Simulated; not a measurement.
The numbers below are computed, except where a source is named.
Species: Pm+. Configuration: [Xe] 4f5 6s1. Level of theory: Dirac Kohn-Sham, LDA (Slater exchange, Perdew-Wang correlation), spin-unpolarised, spherical densities, finite nucleus; open shells fill j = l - 1/2 first; Fermi nuclear charge, rms radius 4.962 fm (a radial shooting solver on a logarithmic mesh with Libxc functionals).

Unscreened Slater integrals over Kohn-Sham orbitals (eV). Large and small components are both included. Empty in this configuration: 4f7/2.

integral,value
"F0(4f5/2,4f5/2)",24.788
"F2(4f5/2,4f5/2)",11.273
"F4(4f5/2,4f5/2)",6.9795
"F0(4f5/2,6s1/2)",8.0747
"G3(4f5/2,6s1/2)",0.38257
"F0(4f5/2,5p3/2)",16.720
"F2(4f5/2,5p3/2)",6.0287
"G2(4f5/2,5p3/2)",3.5404
"G4(4f5/2,5p3/2)",2.6399
"F0(4f5/2,5p1/2)",17.471
"G2(4f5/2,5p1/2)",3.9856
"F0(4f5/2,4f7/2)",24.588
"F2(4f5/2,4f7/2)",11.166
"F4(4f5/2,4f7/2)",6.9107
"G2(4f5/2,4f7/2)",11.148
"G4(4f5/2,4f7/2)",6.8997
"G6(4f5/2,4f7/2)",4.9380
"F0(6s1/2,6s1/2)",6.2548
"F0(6s1/2,5p3/2)",7.7272
"G1(6s1/2,5p3/2)",0.66458
"F0(6s1/2,5p1/2)",7.7769
"G1(6s1/2,5p1/2)",0.56205
"F0(6s1/2,4f7/2)",8.0640
"G3(6s1/2,4f7/2)",0.39613
"F0(5p3/2,5p3/2)",14.239
"F2(5p3/2,5p3/2)",7.6324
"F0(5p3/2,5p1/2)",14.632
"G2(5p3/2,5p1/2)",7.7780
"F0(5p3/2,4f7/2)",16.651
"F2(5p3/2,4f7/2)",6.0547
"G2(5p3/2,4f7/2)",3.6024
"G4(5p3/2,4f7/2)",2.6777
"F0(5p1/2,5p1/2)",15.069
"F0(5p1/2,4f7/2)",17.394
"G4(5p1/2,4f7/2)",2.9864
"F0(4f7/2,4f7/2)",24.391
"F2(4f7/2,4f7/2)",11.063
"F4(4f7/2,4f7/2)",6.8440
"F6(4f7/2,4f7/2)",4.8973

The run behind this needed 0.25 s of wall time on one thread (processor not recorded).
